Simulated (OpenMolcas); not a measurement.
Nb4+ (d1) in a complex was computed by SS-CASPT2, IPEA 0.25 Eh, imaginary shift 0.1 Eh with the d shell active (OpenMolcas, ANO-RCC-VTZP on the metal). Its lowest spin-free states, and all those of the highest spin:

```csv
2S+1,Degeneracy,E (cm-1)
2,3,0
2,2,53460
```

Task: Is the site octahedral, tetrahedral or cube-like, axial, or of lower symmetry?

Result: The states with 2S+1 = 2 have orbital degeneracies 3, 2. Threefold states need a cubic site. For d1 at this spin an octahedron puts the threefold T2 below the twofold E and a tetrahedron or cube puts the twofold E below the threefold T2, so the site is octahedral. The first gap at this spin, 53500 cm-1, is |10Dq| in ligand-field theory. The run had Nb4+ with 6 ligands (cyanide (C-bound)) in octahedral coordination (Oh) at 2.11 Å. A charge of +0.333 e stands 3.2 Å behind each ligand. Ligand basis ANO-RCC-VDZP.

Roots that are degenerate in the reference are averaged as groups; the widest CASPT2 spread within a group is 220 cm-1 (the 3-fold group of multiplicity 2 near 0 cm-1 above the lowest state of its run). Shifts and gaps below about the spread of the groups concerned are not significant. Over all roots computed the reference weight is 0.55; a low but even weight reflects the number of correlated electrons. An orbital triplet at a regular site is open to Jahn-Teller coupling, which can distort the site and quench the lowest spin-orbit gaps and is left out. The least metal-like active orbital is 72 % on the metal (Löwdin) and no ligand orbital is active, so the numbers are rough. Ligand-to-metal charge-transfer states are missing. With one d shell and no ligand orbital active, 10Dq can be off by a tenth or more. No π* orbital is active, which lowers the field, and the bond length is a model value, so 10Dq can be off either way by tens of per cent, and charge-transfer states below the high d-d states are missing. The distance lies 2 % over the 2.06 Å that this model takes as the normal distance (a Shannon-type radius plus a fixed donor radius); by an R⁻⁵ law this alone changes a d-shell field by about -11 %. No measured value stands beside these numbers; the geometry is a model, was not optimised and need not be the one that this ion takes.

Cost: the OpenMolcas run behind this (13 atoms in its input) took 65 s of wall time on one thread of Arm Neoverse V2. Launch command: `OMP_NUM_THREADS=1 MOLCAS_MEM=2457 MOLCAS_PROJECT=a pymolcas a.inp > a.log`. The host was shared with other jobs.
